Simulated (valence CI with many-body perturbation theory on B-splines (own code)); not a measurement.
Results of a calculation; reference values are marked as such.
## Sensitivity of CI+MBPT for Rf³⁹⁺

Method: relativistic CI+MBPT: five valence electrons over a frozen Dirac-Fock core [Kr] 4d10 4f14, a basis of 6 s, 6 p, 5 d, 3 f, 1 g functions for each j, with the one-electron correlation potential Σ1, the two-electron term Σ2, the three-electron term Σ3, Breit, model QED; selected CI, second order for the rest, scaled by the run's own slope (own B-spline code, finite nucleus).

No measured spectrum was set against this ion. As an estimate, large intervals hold to a few tenths of a per cent, small ones and those within an open d or f shell to about a per cent. The list stops below the first excitations out of the core. The start configuration was taken from a lighter ion of the sequence.

The reference run has the lowest level (5s^2 5p1/2^2 5p3/2) J=3/2 and an ionisation energy of 1458.00 eV. Its largest variational space holds 10000 state functions.

Levels are named by their leading jj configuration (3d3/2^4 stands for four electrons in 3d with j = 3/2), which in mixed levels can hold well under half, so a name can repeat and another be missing.

Changed runs:
A. highest l in the core sums 6 → 4
B. natural orbitals for correlation on → off
C. cutoff of virtual states (hartree) 21632 → 12960
D. logarithmic knot step 0.27 → 0.8 (bad on purpose)

Excitation energies of the reference run in cm⁻¹, and shifts in cm⁻¹:

| Level | Reference | A | B | C | D |
| --- | --- | --- | --- | --- | --- |
| (5s^2 5p1/2^2 5d3/2) J=3/2 | 1153700 | +1671 | -15 | -6.9 | -16018 |
| (5s^2 5p1/2 5p3/2^2) J=3/2 | 1256380 | +2196 | -176 | -14 | +16770 |
| (5s^2 5p1/2 5p3/2^2) J=5/2 | 1288740 | +2562 | -85 | -14 | +16654 |
| (5s^2 5p1/2 5p3/2^2) J=1/2 | 1331960 | +3001 | +81 | -14 | +16620 |
| (5s^2 5p1/2^2 5d5/2) J=5/2 | 1423230 | +2315 | +0.7 | -8.0 | -14890 |
| (5s 5p1/2^2 5p3/2^2) J=5/2 | 2014030 | +1732 | -201 | -9.3 | +9498 |
| (5s 5p1/2^2 5p3/2^2) J=1/2 | 2107190 | +2336 | +41 | -9.5 | +9346 |
| (5s 5p1/2^2 5p3/2^2) J=3/2 | 2114710 | +1820 | -76 | -10 | +9097 |
| Ionisation energy (eV) | 1458.00 | +1.27 | -0.07 | -0.001 | -2.01 |

Cost: 5 timed runs behind this took 42 to 68 s of wall time each (median 65 s), on one thread of Arm Neoverse V2. The hosts were shared with other jobs, which can slow a run.
